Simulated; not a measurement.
C2Cl2F6Ge (`F[C](F)(F)[Ge]([Cl])([Cl])[C](F)(F)F`). The species carries charge 0 and has multiplicity 1.

Cartesian coordinates in Å:
```
F 0.3602 -2.1278 0.8574
C -0.7064 -1.3258 0.8082
F -0.8630 -0.7738 2.0139
F -1.7773 -2.0758 0.5535
Ge -0.4578 0.0973 -0.5958
Cl -0.1952 -0.8452 -2.4742
Cl -2.1674 1.3474 -0.6010
C 1.1644 1.2285 -0.2120
F 1.3280 2.1712 -1.1386
F 2.2666 0.4752 -0.1866
F 1.0480 1.8288 0.9751
```

(1) List the harmonic frequencies (cm⁻¹, unscaled) at PBE0-D4/def2-TZVP. (Best estimate.)

(2) Is this a minimum?

(3) Give the ideal-gas thermochemistry at 298.15 K and 1 bar (rigid rotor, harmonic oscillator; point group C2v, symmetry number 2).

(4) And at 400, 500, 600, 800 and 1000 K?

(5) Rotational constants (cm⁻¹)?

Answers

(1) Computed: 17, 27, 59, 80, 88, 115, 137, 219, 231, 244, 271, 290, 348, 444, 468, 524, 529, 533, 534, 747, 750, 1157, 1164, 1184, 1184, 1193, 1198.

(2) Yes, all 27 modes are real.

(3) Zero-point energy 82.1 kJ/mol; H(298) − E = 118.1 kJ/mol; entropy 496.8 J/(mol·K), of which translation 179.2, rotation 126.6, vibration 191.0; G(298) − E = -30.0 kJ/mol. Modes under 100 cm⁻¹ are hindered rotations or soft bends, so the harmonic entropy is rough.

(4) 
| T (K) | H − E (kJ/mol) | S (J/mol/K) | G − E (kJ/mol) |
| --- | --- | --- | --- |
| 400 | 137.3 | 551.9 | -83.5 |
| 500 | 157.9 | 597.7 | -141.0 |
| 600 | 179.7 | 637.5 | -202.8 |
| 800 | 225.7 | 703.6 | -337.2 |
| 1000 | 273.7 | 757.1 | -483.4 |

(5) 0.02457, 0.01915, 0.01763.

Wall-clock times of runs on this molecule (11 atoms): PBE0-D4/def2-TZVP relaxation, 16 s; PBE0-D4/def2-TZVP vibrational analysis, 80 s. They ran on one NVIDIA H100 GPU, with 4 threads of AMD EPYC 7R13. The hosts and some GPUs were shared, and the program was a development build.
